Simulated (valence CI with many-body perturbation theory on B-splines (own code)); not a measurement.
**Mc XIII: key properties**

Calculated by configuration interaction combined with many-body perturbation theory (CI+MBPT): three valence electrons over a frozen Dirac-Fock core [Rn] 5f14, a basis of 7 s, 7 p, 8 d, 6 f, 4 g, 1 h functions for each j, with the one-electron correlation potential Σ1 (screened to all orders), the two-electron term Σ2, the three-electron term Σ3, Breit, model QED; selected single and double excitations, second order for the rest, scaled by the run's own slope (own B-spline code, finite nucleus).

No measured spectrum was set against this ion. As an estimate, terms of the open shell hold to 2 to 4 % of their energy, and close levels can change places. Excitations out of the core, of the other parity, are not computed and may begin above about 45.4 eV (a cautious bound); beyond it only levels of the ground parity were kept, without lifetimes. The start configuration was taken from a lighter ion of the sequence.

Levels are named by their leading jj configuration (3d3/2^4 stands for four electrons in 3d with j = 3/2), which in mixed levels can hold well under half, so a name can repeat and another be missing.

Rates and lifetimes use the calculated energies. Strong lines usually hold to 10 to 20 %, long lifetimes can be off by a factor of two.

(1) What is the ground level?

(2) Name the longest-lived excited levels whose lifetime is computed, and their main decay.

(3) How well does LS coupling describe the low levels?

(4) What is the ionisation energy?

(5) Among levels below 45.396 eV, which E1 lines absorb most strongly from the ground level?

Results:

(1) (6d3/2^3) J=3/2, composition 49 % 6d³ ⁴F + 36 % 6d³ ²D + 10 % 6d³ ²P, g = 0.701.

(2) (6d3/2^2 6d5/2) J=7/2 at 7.226 eV lives 37.7 ms, mostly by M1 to (6d3/2^2 6d5/2) J=5/2; (6d3/2^2 6d5/2) J=5/2 at 10.246 eV lives 2.29 ms, mostly by M1 to (6d3/2^3) J=3/2; (6d3/2^2 6d5/2) J=1/2 at 7.278 eV lives 1.22 ms, mostly by M1 to (6d3/2^3) J=3/2. The lifetime of (6d3/2^2 6d5/2) J=9/2 is too uncertain to give, and may be longer.

(3) Among the lowest 20 levels the leading LS term, summed over configurations, holds 58 % on average. For single configurations the figures are 58 % in LS and 96 % in jj coupling. Terms mix most in the J = 5/2 level at 14.812 eV, where the leading one holds 38 %.

(4) 200.95 eV.

(5) to (6d3/2^2 7p1/2) J=3/2 at 27.51 nm, f = 0.362; to (6d3/2^2 7p1/2) J=5/2 at 28.44 nm, f = 0.101.

The calculation behind this took 1.8 min (wall time) on one thread of Intel Xeon at 2.3 GHz. The host was shared with other jobs.
